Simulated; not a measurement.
Results of a calculation; reference values are marked as such.
Species: Ar. Configuration: [Ar]. Code: a radial shooting solver on a logarithmic mesh with Libxc functionals. Model: non-relativistic Kohn-Sham, MS2 meta-GGA, spin-unpolarised, spherical densities, point nucleus; meta-GGA in the generalised Kohn-Sham scheme.

Normalised radial functions P(r) = r R(r), r in bohr:

```
   r/bohr * 2p (the largest magnitude, 1.58, reaches the edge; | marks zero)
 0.006508 *
 0.007338 *
 0.008274 *
 0.009403 |*
   0.0106 |*
  0.01195 |*
  0.01348 |*
   0.0152 |*
  0.01713 | *
  0.01947 | *
  0.02196 |  *
  0.02476 |  *
  0.02791 |   *
  0.03147 |    *
  0.03548 |     *
  0.04001 |      *
  0.04547 |        *
  0.05127 |          *
  0.05781 |            *
  0.06518 |              *
  0.07348 |                 *
  0.08285 |                    *
  0.09417 |                        *
   0.1062 |                            *
   0.1197 |                                *
    0.135 |                                     *
   0.1522 |                                         *
   0.1716 |                                             *
    0.195 |                                                *
   0.2199 |                                                   *
   0.2479 |                                                     *
   0.2795 |                                                      *
   0.3152 |                                                     *
   0.3553 |                                                   *
   0.4039 |                                                *
   0.4554 |                                           *
   0.5134 |                                      *
   0.5789 |                               *
   0.6527 |                         *
   0.7359 |                   *
   0.8297 |             *
    0.943 |         *
    1.063 |     *
    1.199 |   *
    1.352 | *
    1.524 |*
    1.718 |*
    1.953 *
    2.202 *
    2.483 *
    2.799 *
    3.156 *
    3.558 *
    4.044 *
     4.56 *
    5.141 *
    5.797 *
```

2p: eigenvalue -231.37 eV, 0 radial nodes, <r> = 0.377 bohr, 90 % of the charge inside 0.623 bohr.

The calculation behind this took 0.08 s (wall time) on one thread (processor not recorded).
